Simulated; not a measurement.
Consider the ligand exchange at the Si–N bond: `[AlH2][O]/C=N\[SiH3]` + `[OH][GeH2][SiH3]` → `[SiH3][O][GeH2][SiH3]` + `N=C[O][AlH2]`.

Gas-phase electronic energies from the program, PBE0-D4/def2-TZVP geometries. CCSD(T)/CBS is the MP2 limit (def2-TZVPP, def2-QZVPP) plus CCSD(T) − MP2 in def2-TZVPP, frozen cores. For Ge outer-core shells are correlated without core-valence functions, which leaves a few kJ/mol of doubt a bond. Scalar relativity is left out up to krypton. Each species was taken in one conformer, which may not be the lowest.

`[AlH2][O]/C=N\[SiH3]`:

Z-matrix (Å, degrees):
```
Si
N 1 1.740
H 1 1.489 2 111.6
H 1 1.489 2 111.6 3 -121.9
H 1 1.483 2 107.7 3 119.1
C 2 1.252 1 123.7 3 60.9
O 6 1.344 2 125.2 1 0.0
H 6 1.098 2 120.9 1 -180.0
Al 7 1.717 6 133.5 2 -179.9
H 9 1.571 7 115.1 6 -179.9
H 9 1.578 7 117.5 6 0.1
```

`[OH][GeH2][SiH3]`:

Cartesian coordinates in Å:
```
O -0.283 1.670 1.297
Ge -0.822 0.624 -0.053
Si 0.861 -0.998 -0.549
H -0.187 1.185 2.120
H -2.158 -0.054 0.332
H -1.059 1.613 -1.204
H 0.397 -1.904 -1.635
H 1.135 -1.810 0.667
H 2.116 -0.326 -0.974
```

`[SiH3][O][GeH2][SiH3]`:

Z-matrix (Å, degrees):
```
Si
O 1 1.634
H 1 1.490 2 111.1
H 1 1.484 2 108.2 3 119.9
H 1 1.490 2 111.1 3 -120.1
Ge 2 1.786 1 133.3 3 60.1
Si 6 2.380 2 105.4 1 179.6
H 6 1.543 2 107.5 1 -58.9
H 6 1.543 2 107.5 1 58.1
H 7 1.485 6 109.6 2 -60.2
H 7 1.487 6 109.1 2 -179.9
H 7 1.485 6 109.6 2 60.3
```

`N=C[O][AlH2]`:

```xyz
8

N    -0.930   -0.976   -1.390
C     0.230   -0.931   -0.903
O     0.773    0.011   -0.121
Al    0.282    0.992    1.189
H    -1.490   -0.169   -1.111
H     0.935   -1.732   -1.134
H     1.352    2.041    1.664
H    -1.153    0.763    1.805
```

| species | MP2/CBS(def2) energy (Eh) |
| --- | --- |
| `[AlH2][O]/C=N\[SiH3]` | -702.58517 |
| `[OH][GeH2][SiH3]` | -2443.92481 |
| `[SiH3][O][GeH2][SiH3]` | -2734.22130 |
| `N=C[O][AlH2]` | -412.31040 |

**Question.** Work out ΔE.

**Answer.** ΔE = (-2734.22130) + (-412.31040) − (-702.58517) − (-2443.92481) = -0.02172 Eh = -57.0 kJ/mol. CCSD(T)/CBS gives -59.6 kJ/mol.

Largest T1 diagnostic among the species: 0.015.

From PBE to PBE0 (25 % exact exchange), in def2-TZVPP and without D4, ΔE moves by −4.7 kJ/mol. In def2-TZVPP, CCSD(T) changes the Hartree–Fock value by +10.5 kJ/mol (the triples alone add +2.4 kJ/mol) and MP2 changes it by +13.1 kJ/mol.

Wall-clock times of runs on species here (8 to 12 atoms): PBE0-D4/def2-TZVPP single point (4 runs), 1.8 to 5.5 s each on 2 to 4 threads; MP2/def2-QZVPP single point (4 runs), 16 to 37 s each on 2 to 4 threads; PBE0-D4/def2-TZVP relaxation (4 runs), 18 s to 1.9 min each on 2 to 4 threads; PBE0-D4/def2-TZVP vibrational analysis (2 runs), 64 to 99 s each on 2 threads; CCSD(T)/def2-TZVPP single point (4 runs), 45 s to 3.8 min each on 2 to 4 threads. They ran on various Arm Neoverse processors (where recorded). Some hosts were shared with other jobs. The program was a development build.
